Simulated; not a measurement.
Kr, 36 electrons, occupied as [Kr].

Method: Dirac Kohn-Sham, PBE, spin-unpolarised, spherical densities, point nucleus; computed with a radial shooting solver on a logarithmic mesh with Libxc functionals.

Energy parts (eV):
| part | energy |
|---|---|
| total | -75932.820 |
| kinetic | 77977.696 |
| electron-nucleus | -183471.699 |
| Hartree | 32189.737 |
| exchange-correlation | -2628.553 |

Orbitals (lengths in bohr, moments of r in powers of bohr; <r^-3> diverges for s and p1/2; r(90%) holds 90 % of the orbital's charge):
orbital,occ.,eigenvalue (eV),<r^-3>,r(90%),<r^4>
1s1/2,2,-14153.44,-,0.0742,0.00001386
2s1/2,2,-1863.516,-,0.284,0.002721
2p1/2,2,-1683.998,-,0.257,0.001863
2p3/2,4,-1630.168,1428,0.263,0.002024
3s1/2,2,-263.8499,-,0.789,0.1654
3p1/2,2,-200.4683,-,0.814,0.1872
3p3/2,4,-192.5523,212.0,0.829,0.2020
3d3/2,4,-82.1384,27.59,0.907,0.3047
3d5/2,6,-80.8362,26.63,0.913,0.3133
4s1/2,2,-23.0407,-,2.34,13.05
4p1/2,2,-9.6775,-,2.95,34.00
4p3/2,4,-9.0412,17.01,3.03,37.87

The highest occupied level is 4p3/2 at -9.041 eV. Summed over all electrons, <r^2> = 39.23 bohr^2, which gives a Langevin (diamagnetic) susceptibility term of -31.1 x 10^-6 cm^3/mol. The density falls to 0.001 e/bohr^3 at r = 4.04 bohr.

Timing: the calculation behind this took 0.17 s on one thread (processor not recorded).
